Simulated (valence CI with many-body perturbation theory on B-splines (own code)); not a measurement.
The numbers below are computed, except where a source is named.
**From CI to CI+MBPT in Mc CIII**

Method: valence CI with perturbative core correlation (CI+MBPT): three valence electrons over a frozen Dirac-Fock core [Ne], radial functions for each j: 11 s, 11 p, 9 d, 7 f, 5 g, 2 h, 1 i, with the one-electron correlation potential Σ1 (screened to all orders), the two-electron term Σ2, the three-electron term Σ3, Breit, model QED; selected single and double excitations, second order for the rest (own B-spline code, finite nucleus).

The last digits are not significant, and no measured levels were compared; by estimate large intervals hold to a few tenths of a per cent, small ones and those within an open d or f shell to about a per cent. The start configuration was taken from a lighter ion of the sequence.

Each rung adds one term. CI alone is the Dirac-Coulomb CI over the frozen core; QED comes last and gives the full result, which names the levels. Energies are above (3s^2 3p1/2) J=1/2 on the same rung, in × 10³ cm⁻¹.

Levels are named by their leading jj configuration (3d3/2^4 stands for four electrons in 3d with j = 3/2), which in mixed levels can hold well under half, so a name can repeat and another be missing. Letters in brackets count levels of one name in rising energy.

```csv
Level,CI alone,+ Σ1,+ Σ2,+ Σ3,+ Breit,Full
(3s 3p1/2^2) J=1/2,2620.7,2616.0,2614.2,2614.5,2824.1,2661.2
(3s^2 3p3/2) J=3/2,28819,28826,28829,28829,28516,28508
(3s 3p1/2 3p3/2) J=3/2 [a],30952,30954,30959,30960,30842,30674
(3s 3p1/2 3p3/2) J=5/2,31251,31254,31256,31257,31110,30940
(3s 3p1/2 3p3/2) J=3/2 [b],31478,31481,31483,31483,31304,31164
(3s 3p1/2 3p3/2) J=1/2,31657,31660,31658,31658,31541,31372
(3s^2 3d3/2) J=3/2,32278,32281,32277,32276,32013,31912
(3s 3p1/2 3d3/2) J=3/2 [a],33929,33928,33931,33931,33840,33603
(3p1/2^2 3p3/2) J=3/2,34177,34175,34174,34174,34184,33890
(3s 3p1/2 3d3/2) J=5/2,34283,34282,34283,34283,34137,33907
(3s 3p1/2 3d3/2) J=1/2,34704,34703,34699,34698,34591,34361
(3s 3p1/2 3d3/2) J=3/2 [b],34895,34893,34888,34887,34817,34560
(3s^2 3d5/2) J=5/2,37149,37157,37156,37155,36753,36694
(3p1/2^2 3d3/2) J=3/2,37136,37130,37127,37127,37224,36833
(3s 3p1/2 3d5/2) J=5/2 [a],39324,39326,39327,39326,39127,38907
(3s 3p1/2 3d5/2) J=7/2,39597,39600,39599,39598,39358,39138
(3s 3p1/2 3d5/2) J=5/2 [b],39735,39738,39737,39736,39519,39298
(3s 3p1/2 3d5/2) J=3/2,39746,39748,39746,39746,39551,39330
(3p1/2^2 3d5/2) J=5/2,42473,42471,42465,42465,42465,42083
```

Question: How does the ionisation energy move along the ladder, and which term matters most?

Answer: CI alone 21210, + Σ1 21211, + Σ2 21212, + Σ3 21212, + Breit 21152, + QED 21144 eV. The largest step is Breit, -60 eV.

Time and hardware: the calculation behind this needed 91 s (wall time) on one thread of Arm Neoverse V2. The host was shared with other jobs.
